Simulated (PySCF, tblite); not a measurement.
Isomers of C6H6F3P. All values are computed: GFN2-xTB (tblite) harmonic vibrations without scaling, gas phase. Against measured fundamentals such values can be off by several per cent, at times by over 20. Modes of hydrogen on phosphorus can be 10 to 20 % off. One conformer each.

Electronic energies: PBE0/pcSseg-1 single points on the GFN2-xTB geometries (PySCF, gas phase).

| SMILES | electronic energy, lowest = 0 (kJ/mol) |
| --- | --- |
| C=CP(C#CC)C(F)(F)F | 200.3 |
| FC(F)(F)C1C=CPC=C1 | 40.9 |
| CC1=C(C)P1C(F)=C(F)F | 233.7 |
| C=CC1=C(C(F)(F)F)P1C | 159.0 |
| Cp1cccc1C(F)(F)F | 0.0 |
| C#CCP(C=C)C(F)(F)F | 236.4 |
| C#CP(CC=C)C(F)(F)F | 229.9 |
| FC(F)(F)P1C=CCC=C1 | 59.9 |

How do GFN2-xTB zero-point energies change the relative energies?

```tsv
SMILES	ZPE (kJ/mol)	of it from modes above 1550 cm⁻¹	electronic (kJ/mol)	with ZPE, lowest = 0 (kJ/mol)	lowest mode (cm⁻¹)	rings
Cp1cccc1C(F)(F)F	274.9	119.4	0.0	0.0	7i	1
FC(F)(F)C1C=CPC=C1	273.0	123.8	40.9	38.9	48	1
FC(F)(F)P1C=CCC=C1	276.9	128.2	59.9	61.9	40	1
C=CC1=C(C(F)(F)F)P1C	268.9	130.0	159.0	153.0	12	1
C=CP(C#CC)C(F)(F)F	266.9	133.0	200.3	192.3	37	0
C#CP(CC=C)C(F)(F)F	266.8	134.4	229.9	221.8	39	0
CC1=C(C)P1C(F)=C(F)F	270.8	129.6	233.7	229.6	18	1
C#CCP(C=C)C(F)(F)F	264.9	134.1	236.4	226.3	33	0
```

The zero-point energies span 12.0 kJ/mol, from `C#CCP(C=C)C(F)(F)F` to `FC(F)(F)P1C=CCC=C1`. Slightly imaginary modes are left out of the zero-point energy: `Cp1cccc1C(F)(F)F` 7.2i cm⁻¹. The lowest isomer stays, but the order above it changes.

And how do the electronic energies of GFN2-xTB itself compare?

`Cp1cccc1C(F)(F)F` 0.0; `FC(F)(F)C1C=CPC=C1` 30.4; `FC(F)(F)P1C=CCC=C1` 39.3; `C=CC1=C(C(F)(F)F)P1C` 173.4; `C=CP(C#CC)C(F)(F)F` 176.0; `C#CP(CC=C)C(F)(F)F` 205.6; `CC1=C(C)P1C(F)=C(F)F` 187.2; `C#CCP(C=C)C(F)(F)F` 204.7 kJ/mol, lowest = 0. Against the energies above, taken from the same isomer `Cp1cccc1C(F)(F)F`, the largest difference is 46.5 kJ/mol.

What do entropy and thermal enthalpy add at 298.15 K and 1 bar (rigid rotor, harmonic oscillator, one conformer each)?

```
            SMILES  point group  symmetry number  S (J/(mol K))  H − H(0) (kJ/mol)  ZPE + H − H(0) − TS (kJ/mol)
FC(F)(F)C1C=CPC=C1           Cs                1          405.0              27.28                         179.6
FC(F)(F)P1C=CCC=C1           Cs                1          417.5              28.65                         181.1
C=CP(C#CC)C(F)(F)F           C1                1          475.2              35.16                         160.4
C#CP(CC=C)C(F)(F)F           C1                1          454.7              33.56                         164.8
C#CCP(C=C)C(F)(F)F           C1                1          458.2              33.83                         162.1
```

Not tabulated: `Cp1cccc1C(F)(F)F` (lowest mode only 7i cm⁻¹); `C=CC1=C(C(F)(F)F)P1C` (lowest mode only 12 cm⁻¹); `CC1=C(C)P1C(F)=C(F)F` (lowest mode only 18 cm⁻¹).

Wall times with 16 atoms in the input, where recorded: PBE0/pcSseg-1 NMR shielding in PySCF (8 runs), 33 s to 2.3 min each. They ran on one thread of various AMD EPYC, Arm Neoverse and Intel Xeon processors (where recorded). Each time covers all that its run computed. Some hosts were shared with other jobs.
